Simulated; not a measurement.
All-electron atom: Po in [Hg] 6p4 (the NIST ground configuration). Method: scalar-relativistic Kohn-Sham, PBE, spin-polarised, spherical densities, finite nucleus; open shells are filled with parallel spins first (spin-orbit coupling, left out, can overturn this in heavy ions); Fermi nuclear charge, rms radius 5.5628 fm; computed with a radial shooting solver on a logarithmic mesh with Libxc functionals.

Unscreened Slater integrals over Kohn-Sham orbitals (hartree). They are taken over the spin-up orbitals.

\begin{tabular}{lr}
integral & value \\ \hline
F0(6p,6p) & 0.32323 \\
F2(6p,6p) & 0.17248 \\
F0(6p,6s) & 0.36564 \\
G1(6p,6s) & 0.21738 \\
F0(6p,5d) & 0.40507 \\
F2(6p,5d) & 0.11901 \\
G1(6p,5d) & 0.042444 \\
G3(6p,5d) & 0.036296 \\
F0(6s,6s) & 0.43676 \\
F0(6s,5d) & 0.52067 \\
G2(6s,5d) & 0.10203 \\
F0(5d,5d) & 0.76647 \\
F2(5d,5d) & 0.40190 \\
F4(5d,5d) & 0.26943 \\
\end{tabular}

Derived for the open shells (J is the average intra-shell exchange parameter used in DFT+U). 6p: J = F2/5 = 0.03450 hartree.

Time and hardware: the run behind this took 0.28 s on one thread (processor not recorded).
